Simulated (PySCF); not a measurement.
Molecule: `[SH][GeH2][C](C)=S`, C2H6GeS2.

Atom-mapped SMILES (the numbers label the heavy atoms): `[CH3:1][C:2](=[S:3])[GeH2:4][SH:5]` (H(Xn): hydrogen on atom n).

Geometry PBE0-D3(BJ)/def2-SVP throughout; GIAO in PySCF 2.14.0 with density-fitted response routines, gas phase, one conformer, non-relativistic; equivalent atoms averaged; functional PBE0.

Q: How do the shifts δ (against TMS, CS2, GeMe4 at the same level) depend on the basis set? (ppm; last column core-seconds on 1 thread of an Arm Neoverse V1, shared host)

A: 
| basis set | functions | C2 | C1 | S3 | S5 | Ge4 | H(C1) | H(Ge4) | H(S5) | core-s |
| --- | --- | --- | --- | --- | --- | --- | --- | --- | --- | --- |
| STO-3G | 52 | 219.4 | 37.9 | 1605.8 | -271.2 | -39.2 | 3.11 | 2.49 | -1.93 | 4.6 |
| 6-31G | 83 | 308.2 | 47.6 | 1282.6 | -197.3 | -58.2 | 3.82 | 5.33 | -0.12 | 8.8 |
| 6-31G* | 108 | 299.6 | 45.2 | 1254.5 | -176.8 | -73.9 | 3.52 | 5.31 | 0.21 | 11 |
| cc-pVDZ | 121 | 307.3 | 45.7 | 1234.9 | -196.7 | -99.3 | 3.56 | 5.15 | 0.19 | 14 |
| def2-SVP | 126 | 306.2 | 44.0 | 1301.4 | -187.3 | -107.9 | 3.46 | 5.13 | 0.15 | 12 |
| pcSseg-1 | 153 | 321.3 | 48.3 | 1364.3 | -218.8 | -118.0 | 3.63 | 5.12 | 0.53 | 14 |
| def2-TZVP | 220 | 320.8 | 47.9 | 1370.2 | -205.2 | -113.3 | 3.70 | 5.42 | 0.37 | 29 |

Q: Which nucleus moves most, in ppm?

A: S3 (thione sulfur): from 1234.9 ppm with cc-pVDZ to 1605.8 ppm with STO-3G. The smallest spread is 0.72 ppm, at H(C1). Proton shifts span only some 12 ppm, so a few tenths of a ppm matter as much there as several ppm in carbon.

Q: Taking the largest basis, def2-TZVP (220 functions), as the yardstick, rank the others by their worst heavy-atom deviation.

A: pcSseg-1 13.6 ppm (153 functions), def2-SVP 68.9 ppm (126 functions), 6-31G 87.7 ppm (83 functions), 6-31G* 115.7 ppm (108 functions), cc-pVDZ 135.3 ppm (121 functions), STO-3G 235.5 ppm (52 functions).

Relativistic effects, spin–orbit coupling among them, are left out; they matter for Ge and for the light atoms bonded to it.

A small basis that lands close on one nucleus may do so by chance; judge by the trend and by all nuclei.
